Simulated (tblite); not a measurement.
Parent: `[F:1]/[CH:2]=[C:3](\[SiH3:4])[CH2:5][SiH3:6]` with C2–C3–C5–Si6 99°, C3H9FSi2.

Computed geometry: GFN2-xTB, gas phase. One conformer each, not checked by frequencies here.

```json
{"coordinate of the parent": "F1–C2", "value": "1.354 Å"}
{"coordinate of the parent": "C2=C3", "value": "1.323 Å"}
{"coordinate of the parent": "C3–Si4", "value": "1.894 Å"}
{"coordinate of the parent": "C3–C5", "value": "1.491 Å"}
{"coordinate of the parent": "C5–Si6", "value": "1.911 Å"}
{"coordinate of the parent": "F1–C2–C3", "value": "121.4°"}
{"coordinate of the parent": "C2–C3–Si4", "value": "119.3°"}
{"coordinate of the parent": "C2–C3–C5", "value": "120.0°"}
{"coordinate of the parent": "Si4–C3–C5", "value": "120.7°"}
{"coordinate of the parent": "C3–C5–Si6", "value": "111.5°"}
```

How does the shared frame change in `[F:1]/[CH:2]=[C:3](\[SiH3:4])[CH2:5][SiH2:6][CH2:7][SiH3:8]` with C2–C3–C5–Si6 -99°, C3–C5–Si6–C7 58°, C5–Si6–C7–Si8 179°, C4H13FSi3? Atoms pair as F1 = F1, C2 = C2, C3 = C3, Si4 = Si4, C5 = C5, Si6 = Si6 (parent first).

```json
{"parent": "F1–C2", "relative": "F1–C2", "value in the relative": "1.356 Å", "change": "+0.002"}
{"parent": "C2=C3", "relative": "C2=C3", "value in the relative": "1.323 Å", "change": "0.000"}
{"parent": "C3–Si4", "relative": "C3–Si4", "value in the relative": "1.892 Å", "change": "-0.002"}
{"parent": "C3–C5", "relative": "C3–C5", "value in the relative": "1.490 Å", "change": "-0.001"}
{"parent": "C5–Si6", "relative": "C5–Si6", "value in the relative": "1.915 Å", "change": "+0.004"}
{"parent": "F1–C2–C3", "relative": "F1–C2–C3", "value in the relative": "121.4°", "change": "0.0"}
{"parent": "C2–C3–Si4", "relative": "C2–C3–Si4", "value in the relative": "119.6°", "change": "+0.3"}
{"parent": "C2–C3–C5", "relative": "C2–C3–C5", "value in the relative": "120.1°", "change": "+0.1"}
{"parent": "Si4–C3–C5", "relative": "Si4–C3–C5", "value in the relative": "120.2°", "change": "-0.5"}
{"parent": "C3–C5–Si6", "relative": "C3–C5–Si6", "value in the relative": "111.0°", "change": "-0.5"}
```

Of the parent's bonds, C5–Si6 changes most (+0.004 Å). Bonds of the relative outside the shared frame: Si6–C7 1.895, C7–Si8 1.898 Å. Point group C1 → C1.

How does the shared frame change in `[F:1]/[CH:2]=[C:3](\[SiH3:4])[CH2:5][SiH2:6][NH:7][SiH3:8]` with C2–C3–C5–Si6 97°, C3–C5–Si6–N7 -51°, C5–Si6–N7–Si8 -175°, C3H12FNSi3? Atoms pair as F1 = F1, C2 = C2, C3 = C3, Si4 = Si4, C5 = C5, Si6 = Si6 (parent first).

```
   parent   relative  value in the relative  change
    F1–C2      F1–C2                1.357 Å  +0.003
    C2=C3      C2=C3                1.324 Å  +0.001
   C3–Si4     C3–Si4                1.892 Å  -0.002
    C3–C5      C3–C5                1.488 Å  -0.003
   C5–Si6     C5–Si6                1.911 Å   0.000
 F1–C2–C3   F1–C2–C3                 121.4°     0.0
C2–C3–Si4  C2–C3–Si4                 119.5°    +0.2
 C2–C3–C5   C2–C3–C5                 119.9°    -0.1
Si4–C3–C5  Si4–C3–C5                 120.6°    -0.1
C3–C5–Si6  C3–C5–Si6                 110.7°    -0.8
```

No shared bond changes by more than 0.004 Å. Bonds of the relative outside the shared frame: Si6–N7 1.724, N7–Si8 1.734 Å. Point group C1 → C1.

How does the shared frame change in `[CH3:1][O:2][CH2:3][SiH2:4][CH2:5]/[C:6]([SiH3:7])=[CH:8]\[F:9]` with C1–O2–C3–Si4 177°, O2–C3–Si4–C5 53°, C3–Si4–C5–C6 -178°, Si4–C5–C6–Si7 96°, C5H13FOSi2? Atoms pair as F1 = F9, C2 = C8, C3 = C6, Si4 = Si7, C5 = C5, Si6 = Si4 (parent first).

```json
{"parent": "F1–C2", "relative": "F9–C8", "value in the relative": "1.356 Å", "change": "+0.002"}
{"parent": "C2=C3", "relative": "C8=C6", "value in the relative": "1.324 Å", "change": "+0.001"}
{"parent": "C3–Si4", "relative": "C6–Si7", "value in the relative": "1.882 Å", "change": "-0.012"}
{"parent": "C3–C5", "relative": "C6–C5", "value in the relative": "1.494 Å", "change": "+0.003"}
{"parent": "C5–Si6", "relative": "C5–Si4", "value in the relative": "1.908 Å", "change": "-0.003"}
{"parent": "F1–C2–C3", "relative": "F9–C8–C6", "value in the relative": "122.3°", "change": "+0.9"}
{"parent": "C2–C3–Si4", "relative": "C8–C6–Si7", "value in the relative": "120.3°", "change": "+1.0"}
{"parent": "C2–C3–C5", "relative": "C8–C6–C5", "value in the relative": "121.0°", "change": "+1.0"}
{"parent": "Si4–C3–C5", "relative": "Si7–C6–C5", "value in the relative": "118.8°", "change": "-1.9"}
{"parent": "C3–C5–Si6", "relative": "C6–C5–Si4", "value in the relative": "111.4°", "change": "-0.1"}
```

Of the parent's bonds, C3–Si4 changes most (-0.012 Å). Bonds of the relative outside the shared frame: C1–O2 1.402, O2–C3 1.414, C3–Si4 1.908 Å. Point group C1 → C1.

How does the shared frame change in `[CH3:1][C:2](=[O:3])[SiH2:4][CH2:5]/[C:6]([SiH3:7])=[CH:8]/[F:9]` with C1–C2–Si4–C5 -175°, C2–Si4–C5–C6 179°, Si4–C5–C6–Si7 -78°, C5H11FOSi2? Atoms pair as F1 = F9, C2 = C8, C3 = C6, Si4 = Si7, C5 = C5, Si6 = Si4 (parent first).

| parent | relative | value in the relative | change |
| --- | --- | --- | --- |
| F1–C2 | F9–C8 | 1.353 Å | -0.001 |
| C2=C3 | C8=C6 | 1.323 Å | 0.000 |
| C3–Si4 | C6–Si7 | 1.893 Å | -0.001 |
| C3–C5 | C6–C5 | 1.492 Å | +0.001 |
| C5–Si6 | C5–Si4 | 1.902 Å | -0.009 |
| F1–C2–C3 | F9–C8–C6 | 121.3° | -0.1 |
| C2–C3–Si4 | C8–C6–Si7 | 119.3° | 0.0 |
| C2–C3–C5 | C8–C6–C5 | 120.0° | 0.0 |
| Si4–C3–C5 | Si7–C6–C5 | 120.7° | 0.0 |
| C3–C5–Si6 | C6–C5–Si4 | 112.5° | +1.0 |

Of the parent's bonds, C5–Si6 changes most (-0.009 Å). Bonds of the relative outside the shared frame: C1–C2 1.504, C2=O3 1.210, C2–Si4 1.932 Å. Point group C1 → C1.

How does the shared frame change in `[CH3:1][CH2:2][SiH2:3][CH2:4]/[C:5]([SiH3:6])=[CH:7]/[F:8]` with C1–C2–Si3–C4 64°, C2–Si3–C4–C5 59°, Si3–C4–C5–Si6 77°, C5H13FSi2? Atoms pair as F1 = F8, C2 = C7, C3 = C5, Si4 = Si6, C5 = C4, Si6 = Si3 (parent first).

| parent | relative | value in the relative | change |
| --- | --- | --- | --- |
| F1–C2 | F8–C7 | 1.355 Å | +0.001 |
| C2=C3 | C7=C5 | 1.323 Å | 0.000 |
| C3–Si4 | C5–Si6 | 1.893 Å | -0.001 |
| C3–C5 | C5–C4 | 1.491 Å | 0.000 |
| C5–Si6 | C4–Si3 | 1.916 Å | +0.005 |
| F1–C2–C3 | F8–C7–C5 | 121.4° | 0.0 |
| C2–C3–Si4 | C7–C5–Si6 | 119.3° | 0.0 |
| C2–C3–C5 | C7–C5–C4 | 120.2° | +0.2 |
| Si4–C3–C5 | Si6–C5–C4 | 120.5° | -0.2 |
| C3–C5–Si6 | C5–C4–Si3 | 111.7° | +0.2 |

Of the parent's bonds, C5–Si6 changes most (+0.005 Å). Bonds of the relative outside the shared frame: C1–C2 1.526, C2–Si3 1.903 Å. Point group C1 → C1.

Time and hardware: 6 timed runs behind this (GFN2-xTB geometry optimisation; inputs of 15 to 22 atoms) took 0.35 to 1.6 s of wall time each (median 0.82 s), on one thread of Arm Neoverse V1. The hosts were shared, so the times are rough.
